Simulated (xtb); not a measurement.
xtb input (GFN1-xTB):

```bash
xtb mol.xyz --gfn 1 --sp --chrg 0 --uhf 0
```
mol.xyz:
```
11

C     -1.85426733     0.16959933     0.15915329
C     -0.42817483    -0.14043422    -0.20349939
O     -0.07230831    -0.83387966    -1.12113626
O      0.42913392     0.46702689     0.64298674
C      1.82311297     0.23895862     0.38704490
H     -2.52230582    -0.33652117    -0.53162408
H     -2.02171473     1.24668551     0.11879386
H     -2.05722758    -0.15398592     1.18076024
H      2.09237989     0.59834537    -0.60548024
H      2.35607642     0.79512628     1.15308032
H      2.05416205    -0.82357041     0.45347323
```

Output:

```
           -------------------------------------------------
          |                Calculation Setup                |
           -------------------------------------------------

           -------------------------------------------------
          |                 G F N 1 - x T B                 |
           -------------------------------------------------

        Reference                      10.1021/acs.jctc.7b00118
      * Hamiltonian:
        H0-scaling (s, p, d)           1.850000    2.250000    2.000000
        zeta-weighting                 0.000000
      * Dispersion:
        s8                             2.400000
        a1                             0.630000
        a2                             5.000000
        s9                             0.000000
      * Repulsion:
        kExp                           1.500000
        rExp                           1.000000
      * Coulomb:
        alpha                          2.000000
        third order                    atomic
        anisotropic                    false
      * Halogen bond correction:
        rad-scale                      1.300000
        damping                        0.440000

          ...................................................
          :                      SETUP                      :
          :.................................................:
          :  # basis functions                  32          :
          :  # atomic orbitals                  32          :
          :  # shells                           22          :
          :  # electrons                        30          :
          :  # halogen bonds                     0          :
          :  max. iterations                   250          :
          :  Hamiltonian                  GFN1-xTB          :
          :  restarted?                      false          :
          :  GBSA solvation                  false          :
          :  PC potential                    false          :
          :  electronic temp.          300.0000000     K    :
          :  accuracy                    1.0000000          :
          :  -> integral cutoff          0.2500000E+02      :
          :  -> integral neglect         0.1000000E-07      :
          :  -> SCF convergence          0.1000000E-05 Eh   :
          :  -> wf. convergence          0.2000000E-04 e    :
          :  Broyden damping             0.4000000          :
          :  net charge                          0          :
          :  unpaired electrons                  0          :
          ...................................................

 iter      E             dE          RMSdq      gap      omega  full diag
   1    -19.0346854 -0.190347E+02  0.776E+00    7.19       0.0  T
   2    -19.1611783 -0.126493E+00  0.453E+00    5.39       1.0  T
   3    -19.1622745 -0.109619E-02  0.201E+00    6.10       1.0  T
   4    -19.1682841 -0.600965E-02  0.211E-01    5.68       1.0  T
   5    -19.1686284 -0.344247E-03  0.510E-02    5.77       1.0  T
   6    -19.1686507 -0.223156E-04  0.720E-03    5.75       4.2  T
   7    -19.1686509 -0.245255E-06  0.472E-04    5.75      63.9  T
   8    -19.1686509 -0.709335E-10  0.278E-04    5.75     108.3  T
   9    -19.1686509 -0.403322E-09  0.569E-05    5.75     529.8  T
  10    -19.1686509 -0.249472E-10  0.245E-05    5.75    1231.2  T

   *** convergence criteria satisfied after 10 iterations ***

         #    Occupation            Energy/Eh            Energy/eV
      -------------------------------------------------------------
         1        2.0000           -0.8313171             -22.6213
       ...           ...                  ...                  ...
         9        2.0000           -0.5635025             -15.3337
        10        2.0000           -0.5482811             -14.9195
        11        2.0000           -0.5332646             -14.5109
        12        2.0000           -0.5298735             -14.4186
        13        2.0000           -0.5156614             -14.0319
        14        2.0000           -0.4951218             -13.4729
        15        2.0000           -0.4671714             -12.7124 (HOMO)
        16                         -0.2557580              -6.9595 (LUMO)
        17                         -0.1503116              -4.0902
        18                         -0.1378888              -3.7521
        19                         -0.0813678              -2.2141
        20                         -0.0802966              -2.1850
       ...                                ...                  ...
        32                          0.7244357              19.7129
      -------------------------------------------------------------
                  HL-Gap            0.2114134 Eh            5.7529 eV
             Fermi-level           -0.3614647 Eh           -9.8360 eV

 SCC (total)                   0 d,  0 h,  0 min,  0.017 sec
 SCC setup                      ...        0 min,  0.000 sec (  1.260%)
 Dispersion                     ...        0 min,  0.000 sec (  0.624%)
 classical contributions        ...        0 min,  0.000 sec (  0.264%)
 integral evaluation            ...        0 min,  0.004 sec ( 23.453%)
 iterations                     ...        0 min,  0.004 sec ( 24.438%)
 molecular gradient             ...        0 min,  0.008 sec ( 46.783%)
 printout                       ...        0 min,  0.000 sec (  2.942%)

         :::::::::::::::::::::::::::::::::::::::::::::::::::::
         ::                     SUMMARY                     ::
         :::::::::::::::::::::::::::::::::::::::::::::::::::::
         :: total energy             -18.995403786235 Eh    ::
         :: gradient norm              0.017807591180 Eh/a0 ::
         :: HOMO-LUMO gap              5.752852713302 eV    ::
         ::.................................................::
         :: SCC energy               -19.168650918613 Eh    ::
         :: -> electrostatic           0.086887652267 Eh    ::
         :: repulsion energy           0.176084941208 Eh    ::
         :: dispersion energy         -0.002837808830 Eh    ::
         :: halogen bond corr.         0.000000000000 Eh    ::
         :: add. restraining           0.000000000000 Eh    ::
         :: total charge              -0.000000000000 e     ::
         :::::::::::::::::::::::::::::::::::::::::::::::::::::

           -------------------------------------------------
          |                Property Printout                |
           -------------------------------------------------

    * Orbital Energies and Occupations

         #    Occupation            Energy/Eh            Energy/eV
      -------------------------------------------------------------
         1        2.0000           -0.8313171             -22.6213
       ...           ...                  ...                  ...
         3        2.0000           -0.7199835             -19.5917
         4        2.0000           -0.6677432             -18.1702
         5        2.0000           -0.6484579             -17.6454
         6        2.0000           -0.6351095             -17.2822
         7        2.0000           -0.6057694             -16.4838
         8        2.0000           -0.6017193             -16.3736
         9        2.0000           -0.5635025             -15.3337
        10        2.0000           -0.5482811             -14.9195
        11        2.0000           -0.5332646             -14.5109
        12        2.0000           -0.5298735             -14.4186
        13        2.0000           -0.5156614             -14.0319
        14        2.0000           -0.4951218             -13.4729
        15        2.0000           -0.4671714             -12.7124 (HOMO)
        16                         -0.2557580              -6.9595 (LUMO)
Note: The following floating-point exceptions are signalling: IEEE_DENORMAL
normal termination of xtb
        17                         -0.1503116              -4.0902
        18                         -0.1378888              -3.7521
        19                         -0.0813678              -2.2141
        20                         -0.0802966              -2.1850
        21                         -0.0790522              -2.1511
        22                         -0.0762565              -2.0750
        23                          0.0232435               0.6325
        24                          0.1195137               3.2521
        25                          0.1929638               5.2508
        26                          0.2456772               6.6852
       ...                                ...                  ...
        32                          0.7244357              19.7129
      -------------------------------------------------------------
                  HL-Gap            0.2114134 Eh            5.7529 eV
             Fermi-level           -0.3614647 Eh           -9.8360 eV

  Mulliken/CM5 charges         n(s)   n(p)   n(d)
     1C    -0.12215 -0.26183   1.017  3.105  0.000
     2C     0.58454  0.63446   0.979  2.436  0.000
     3O    -0.52768 -0.57776   1.721  4.806  0.000
     4O    -0.42106 -0.50889   1.692  4.729  0.000
     5C     0.17375  0.05170   0.975  2.851  0.000
     6H     0.05924  0.11482   0.941  0.000  0.000
     7H     0.06236  0.11721   0.938  0.000  0.000
     8H     0.06221  0.11709   0.938  0.000  0.000
     9H     0.04505  0.10686   0.955  0.000  0.000
    10H     0.03869  0.09947   0.961  0.000  0.000
    11H     0.04506  0.10687   0.955  0.000  0.000

Wiberg/Mayer (AO) data.
largest (>0.10) Wiberg bond orders for each atom

 ---------------------------------------------------------------------------
     #   Z sym  total        # sym  WBO       # sym  WBO       # sym  WBO
 ---------------------------------------------------------------------------
     1   6 C    3.994 --     2 C    0.988     6 H    0.985     8 H    0.968
                             7 H    0.968
     2   6 C    3.837 --     3 O    1.719     4 O    1.091     1 C    0.988
     3   8 O    1.966 --     2 C    1.719     4 O    0.133
     4   8 O    2.186 --     2 C    1.091     5 C    0.905     3 O    0.133
     5   6 C    3.885 --    10 H    0.988     9 H    0.981    11 H    0.981
                             4 O    0.905
     6   1 H    1.003 --     1 C    0.985
     7   1 H    1.001 --     1 C    0.968
     8   1 H    1.001 --     1 C    0.968
     9   1 H    1.010 --     5 C    0.981
    10   1 H    1.014 --     5 C    0.988
    11   1 H    1.010 --     5 C    0.981
 ---------------------------------------------------------------------------

Topologies differ in total number of bonds
Writing topology from bond orders to xtbtopo.mol

 dipole moment from electron density (au)
     X       Y       Z
   0.0165   0.5762   0.7716  total (Debye):    2.448

           -------------------------------------------------
          | TOTAL ENERGY              -18.995403786235 Eh   |
          | GRADIENT NORM               0.017807591180 Eh/α |
          | HOMO-LUMO GAP               5.752852713302 eV   |
           -------------------------------------------------

------------------------------------------------------------------------
------------------------------------------------------------------------
 total:
 SCF:
```
